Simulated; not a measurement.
PBE-D3(BJ) against PBE0-D3(BJ) for [WO2F]+, multiplicity 1. Each level is taken at its own relaxed geometries (where no basis is named, def2-TZVP with def2 ECPs; DFT functionals carry a dispersion term only where D3 is named).

The structure compared is the lowest at PBE0-D3(BJ) among those that both levels reach and that pass the checks made (modes over 15 cm⁻¹, clear bonding, no singlet with degenerate open orbitals and, where defined, T1 under 0.022 for singlets or 0.03 for open shells and <S²> within 0.1 of the pure value). Its geometry at PBE0-D3(BJ):

```xyz
4

W      0.0133     0.0230     0.5133
O      1.5371     0.0425    -0.1612
O     -0.7317     1.3525    -0.1612
F     -0.8187    -1.4179    -0.1908
```
Charge +1, spin multiplicity 1.

```tsv
quantity	PBE-D3(BJ)	PBE0-D3(BJ)	PBE-D3(BJ) − PBE0-D3(BJ)
C2v saddle (trigonal planar; mode on O/F atoms) above the Cs minimum (kcal/mol)	21.3	18.5	+2.8
mean F–W bond (Å)	1.823	1.807	+0.016
mean O–W bond (Å)	1.690	1.667	+0.024
highest mode (cm⁻¹)	1050	1123	-73
harmonic zero-point energy (kcal/mol)	5.29	5.56	-0.27
```

Energy differences are electronic, without zero-point terms. The ab initio and DFT runs are restricted. Only some starts were tried; other isomers or loose complexes may lie lower. Modes are matched by rank, not by symmetry. 

PBE0-D3(BJ) is itself an approximate functional, so these are differences between two approximations. Differences are taken before rounding.
Like structures have the same bonds, angles within 12° and torsions within 30°; open shells and d-metal species must also agree within 0.045 Å and 12 % in the top mode, and such a diatomic may not be both longer by over 0.015 Å and stiffer by over 3 % at one level, to screen out the grossest mismatches of electronic state.
Spin–orbit coupling is left out, which matters for heavy atoms.
Bonds are judged by distance (1.2 times the sum of covalent radii, 1.32 for bridging hydrogen, 1.5 where pieces are held stiffly; atoms across a flat four-ring of two O, N, S or halogen bridges, and doubly bridged s-block atoms, are not joined).
